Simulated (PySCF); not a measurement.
Zero-point energy (kcal/mol) of eight silicon and germanium compounds: PBE-D3(BJ) beside PBE0-D3(BJ), computed with PySCF for isolated molecules in the bases named; differences from unrounded values. The eight are the first of their class met in an unordered collection, after screening for sound electronic states; none was chosen by its value. Each level has its own optimised geometry.

| molecule | basis | PBE0-D3(BJ) | PBE-D3(BJ) | difference |
|---|---|---|---|---|
| CH7ClO2Si2, SMILES C[Si@@H](O)[Si@H](O)Cl | def2-SVP | 53.97 | 52.09 | -1.88 |
| C2H7ClGe, SMILES C[CH2][GeH2][Cl] | def2-SVP | 51.97 | 50.24 | -1.72 |
| Si(H)(Br)(Me)(vinyl) (C3H7BrSi), SMILES C=C[SiH](C)Br | def2-SVP | 56.18 | 54.37 | -1.82 |
| CH₅ClGeO₃, SMILES C[O][Ge]([OH])([OH])[Cl] | def2-SVP | 44.80 | 43.09 | -1.71 |
| Ge(F)(Br)2(NH2) (Br2FGeH2N), SMILES [Br][Ge]([F])([Br])[NH2] | def2-SVP | 18.96 | 18.32 | -0.64 |
| CH5NO2Si2, SMILES N#CO[SiH2][SiH2]O | def2-SVP | 38.77 | 37.24 | -1.53 |
| CH6FNOSi2, SMILES N[Si@@H]1OC[Si@@H]1F | def2-SVP | 49.68 | 47.87 | -1.81 |
| Si(CCH)(F)2(Me) (C3H4F2Si), SMILES C#C[Si](C)(F)F | def2-SVP | 39.27 | 37.99 | -1.28 |

PBE-D3(BJ) lies below PBE0-D3(BJ) in 8 and above it in 0 of the eight; the mean signed difference is -1.55 and the largest -1.88 kcal/mol.
